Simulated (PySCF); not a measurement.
Job file and geometry (Å, from GFN2-xTB) of an NMR shielding run on SMILES C[SiH2][GeH2][GeH3], CH$_{10}$Ge$_{2}$Si, GIAO PBE0/pcSseg-1 NMR shielding, non-relativistic, gas phase in PySCF 2.14.0, density-fitted response routines; density fitting, a coarse starting grid and PySCF grid level 2 are the driver's defaults:

```
$ OMP_NUM_THREADS=1 python probes_run.py task.json out

{"job": {"kind": "nmr", "xc": "PBE0", "basis": "pcSseg-1"}, "charge": 0, "multiplicity": 1}
C      1.814739    -0.995075     0.983303
Si     1.445084     0.716424     0.250863
Ge    -0.453662     0.534723    -1.131625
Ge    -2.422461    -0.480473    -0.244529
H      2.644055    -0.962538     1.683128
H      0.949152    -1.388505     1.512045
H      2.071222    -1.704126     0.200018
H      2.602735     1.194646    -0.513398
H      1.179939     1.672646     1.333100
H     -0.165318    -0.203267    -2.424037
H     -0.887968     1.874619    -1.689816
H     -2.986731     0.219125     0.960650
H     -3.587459    -0.596854    -1.185291
H     -2.204006    -1.886795     0.243424
```

Problem. Write the output of this run.

Solution. 
```
coarse grid: 51144 points
cycle   1  E = -4486.3814184062  dE = -1.370e+00  |g| = 1.180e+00  |ddm| = 3.426e+00
cycle   2  E = -4486.3538347749  dE =  2.758e-02  |g| = 1.136e+00  |ddm| = 1.020e+00
cycle   3  E = -4486.4658752447  dE = -1.120e-01  |g| = 1.101e-01  |ddm| = 6.919e-01
cycle   4  E = -4486.4676289207  dE = -1.754e-03  |g| = 2.328e-02  |ddm| = 1.179e-01
cycle   5  E = -4486.4677728922  dE = -1.440e-04  |g| = 4.518e-03  |ddm| = 2.720e-02
cycle   6  E = -4486.4677750735  dE = -2.181e-06  |g| = 1.164e-03  |ddm| = 4.078e-03
final grid: 102936 points
cycle   7  E = -4486.4677635728  dE = -4.961e-08  |g| = 1.294e-03  |ddm| = 2.840e-03
cycle   8  E = -4486.4677635217  dE =  5.108e-08  |g| = 1.587e-03  |ddm| = 2.587e-03
cycle   9  E = -4486.4677638790  dE = -3.572e-07  |g| = 1.240e-04  |ddm| = 1.229e-03
cycle  10  E = -4486.4677638817  dE = -2.765e-09  |g| = 4.825e-06  |ddm| = 1.267e-04
cycle  11  E = -4486.4677638817  dE = -3.638e-12  |g| = 2.590e-06  |ddm| = 8.666e-06
converged SCF energy = -4486.4677638817

GIAO shielding tensors (ppm)
atom      isotropic    diamagn.    paramagn.     s11        s22        s33       span
  0 C      194.779     252.987     -58.209    188.185    196.909    199.242     11.056
  1 Si     417.649     879.978    -462.329    392.449    405.955    454.543     62.094
  2 Ge    1720.853    2758.269   -1037.416   1695.594   1709.227   1757.738     62.145
  3 Ge    1684.321    2755.574   -1071.253   1642.968   1676.937   1733.058     90.090
  4 H       31.228      28.227       3.001     25.863     27.525     40.296     14.432
  5 H       31.448      32.029      -0.581     25.617     31.092     37.634     12.017
  6 H       31.490      30.656       0.834     26.742     29.440     38.286     11.544
  7 H       27.468      28.590      -1.122     23.396     25.341     33.668     10.271
  8 H       27.556      28.864      -1.309     23.779     25.623     33.265      9.486
  9 H       28.445      30.361      -1.916     21.450     23.054     40.832     19.383
 10 H       28.447      30.016      -1.569     21.095     22.957     41.289     20.193
 11 H       28.513      29.173      -0.661     21.503     23.031     41.004     19.501
 12 H       28.343      28.789      -0.446     21.293     22.335     41.401     20.109
 13 H       28.494      29.412      -0.919     21.237     23.706     40.539     19.302
```

Relativistic effects, spin–orbit coupling among them, are left out; they matter for Ge and for the light atoms bonded to it.

Size and cost of the density-fitted run: 173 basis functions, 38 s wall time on 1 thread of an Arm Neoverse N1, shared host; peak memory 0.8 GiB.
